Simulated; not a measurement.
One start relaxed at several levels (unnamed code in def2-TZVP; correlated levels with the program's default frozen cores; the program runs unrestricted): [silicon monosulfide]+, multiplicity 4.

```xyz
2

Si     1.0056    -0.0069     0.0138
S     -1.0056     0.0069    -0.0138
```
Charge +1, spin multiplicity 4.

CCSD(T) started from a stationary point reached with PBE0/def2-TZVP. Bonds are judged by distance (1.2 times the sum of covalent radii, 1.32 for bridging hydrogen, 1.5 where pieces are held stiffly; atoms across a flat four-ring of two O, N, S or halogen bridges, and doubly bridged s-block atoms, are not joined).

The multiplicity alone is fixed; the levels may sit in different spatial states.

| level | first stationary point | lowering from it (kcal/mol) | final structure | point group | S–Si bonds (Å) | lowest mode (cm⁻¹) | rough cost (core-s, shared machine) |
|---|---|---|---|---|---|---|---|
| PBE | minimum | 0.0 | same bonds | C∞v | 2.163 | 442 | 30 |
| r2SCAN | minimum | 0.0 | same bonds | C∞v | 2.130 | 480 | 80 |
| B3LYP (VWN5) | minimum | 0.0 | same bonds | C∞v | 2.189 | 388 | 70 |
| PBE0 | minimum | 0.0 | same bonds | C∞v | 2.145 | 446 | 40 |
| CCSD(T) | minimum | 0.0 | same bonds | C∞v | 2.175 | 409 | 300 (from a pre-relaxed start) |

PBE: At this level the state lies 64.4 kcal/mol above the end found at multiplicity 2.
PBE, r2SCAN, B3LYP (VWN5), PBE0: At the end point <S²> = 3.76.
r2SCAN: At this level the state lies 59.1 kcal/mol above the end found at multiplicity 2.
B3LYP (VWN5): At this level the state lies 65.6 kcal/mol above the end found at multiplicity 2.
PBE0: At this level the state lies 62.1 kcal/mol above the end found at multiplicity 2.
CCSD(T): At this level the state lies 64.8 kcal/mol above the end found at multiplicity 2.
CCSD(T): At the end point <S²> of the reference = 3.79.
